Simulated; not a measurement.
A set of 12 reactions (ligand exchange), with CCSD(T)/CBS values in kJ/mol:

```json
{"reaction": "`CBOC(C)=O` + H–F → `CC(=O)OBF` + CH₄", "ΔE": "-141.3"}
{"reaction": "`OCBO[SiH3]` + `O[SiH3]` → `[SiH3]OBO[SiH3]` + CH₃OH", "ΔE": "-144.1"}
{"reaction": "`[CH3][In]([Cl])[C]#N` + H–F → `N#[C][In]([F])[Cl]` + CH₄", "ΔE": "-47.5"}
{"reaction": "`C=C[Si](N)(O)F` + `C=N` → `C=N[Si](N)(O)F` + `C=C`", "ΔE": "-44.1"}
{"reaction": "`OC[S][GeH3]` + CH₃NH₂ → `C[NH][GeH3]` + `OCS`", "ΔE": "51.6"}
{"reaction": "`O=C[SiH2]O[SiH3]` + CH₃NH₂ → `CN[SiH2]C=O` + `O[SiH3]`", "ΔE": "60.8"}
{"reaction": "`[CH3][GeH]([Cl])[CH]=O` + HI → `[CH3][GeH]([Cl])[I]` + `C=O`", "ΔE": "-108.9"}
{"reaction": "`Cl[SiH2][SeH]` + CH₃SH → `CS[SiH2][SeH]` + HCl", "ΔE": "28.1"}
{"reaction": "`[OH][AlH][SH]` + `OCF` → `[OH][AlH][O]CF` + H₂S", "ΔE": "-27.9"}
{"reaction": "`NCB(O)O` + NH₃ → `NCB(N)O` + H₂O", "ΔE": "26.0"}
{"reaction": "`Cl[CH2][AlH][Cl]` + CH₃SH → `C[S][AlH][Cl]` + `CCl`", "ΔE": "-104.8"}
{"reaction": "`C[CH2][SnH2][F]` + CH₃OH → `C[O][SnH2][F]` + `CC`", "ΔE": "-42.5"}
```

Gas-phase electronic energies from the program, PBE0-D4/def2-TZVP geometries. CCSD(T)/CBS is the MP2 limit (def2-TZVPP, def2-QZVPP) plus CCSD(T) − MP2 in def2-TZVPP, frozen cores. This one scheme is used for every species. Functionals use def2-TZVPP. B3LYP here is the variant with VWN-RPA as its local correlation; programs differ in this. def2 core potentials past Kr. For Ge, I, In, Se, Sn outer-core shells are correlated without core-valence functions, which leaves a few kJ/mol of doubt a bond. Scalar relativity is left out up to krypton. Each species was taken in one conformer, which may not be the lowest. Close contacts that the SMILES don't draw, and that count in the energies: Al···Cl 2.46 Å in `Cl[CH2][AlH][Cl]`.

(1) Give the mean, mean absolute and largest difference (level minus CCSD(T)/CBS, kJ/mol) for: PBE-D4, B3LYP-D4, ωB97X-V, ωB97M-V, PBE, r2SCAN, PBE0, B3LYP, HF/def2-TZVPP, MP2/def2-TZVPP, SCS-MP2/def2-TZVPP, MP2/def2-QZVPP, HF/CBS(def2), CCSD/CBS(def2). (Estimate.)

The largest T1 diagnostic in the set is 0.016, for `N#[C][In]([F])[Cl]` (customary mark 0.02).

CCSD(T)/CBS is a level of theory with its own doubt, and the functionals carry their triple-zeta basis error, so these figures describe this set and don't rank the functionals.

Results:

(1) The calculation gave: 
| level | mean | mean absolute | largest |
| --- | --- | --- | --- |
| PBE-D4 | 1.6 | 5.2 | 9.7 |
| B3LYP-D4 | -2.2 | 3.9 | -10.0 |
| ωB97X-V | -0.9 | 3.6 | -11.4 |
| ωB97M-V | 0.0 | 3.0 | -7.2 |
| PBE | 1.7 | 5.4 | 11.3 |
| r2SCAN | -1.1 | 4.7 | -13.2 |
| PBE0 | 1.5 | 3.6 | 8.9 |
| B3LYP | -2.0 | 5.7 | -14.4 |
| HF/def2-TZVPP | -5.8 | 12.3 | -24.8 |
| MP2/def2-TZVPP | -0.5 | 2.3 | 7.6 |
| SCS-MP2/def2-TZVPP | -1.5 | 2.9 | -7.8 |
| MP2/def2-QZVPP | -0.9 | 2.1 | -8.0 |
| HF/CBS(def2) | -6.3 | 13.2 | -24.8 |
| CCSD/CBS(def2) | -0.4 | 1.3 | 3.6 |

Wall-clock times of runs on species here (2 to 13 atoms): PBE-D4/def2-TZVPP single point (42 runs), 0.2 to 3.6 s each on 2 to 4 threads; B3LYP-D4/def2-TZVPP single point (42 runs), 0.25 to 8 s each on 2 to 4 threads; wB97X-V/def2-TZVPP single point (42 runs), 0.4 to 14 s each on 2 to 4 threads; CCSD(T)/def2-QZVPP single point (15 runs), 0.75 s to 4.8 min each on 2 to 4 threads, plus one NVIDIA H100 GPU for 2 of the runs; MP2/def2-QZVPP single point (27 runs), 4.3 to 35 s each on 2 to 4 threads; CCSD(T)/def2-TZVPP single point (42 runs), 0.25 s to 6.5 min each on 2 to 4 threads, plus one NVIDIA H100 GPU for one of the runs. They ran on various AMD EPYC, Arm Neoverse and Intel Xeon processors (where recorded). Some hosts and some GPUs were shared, and the program was a development build.
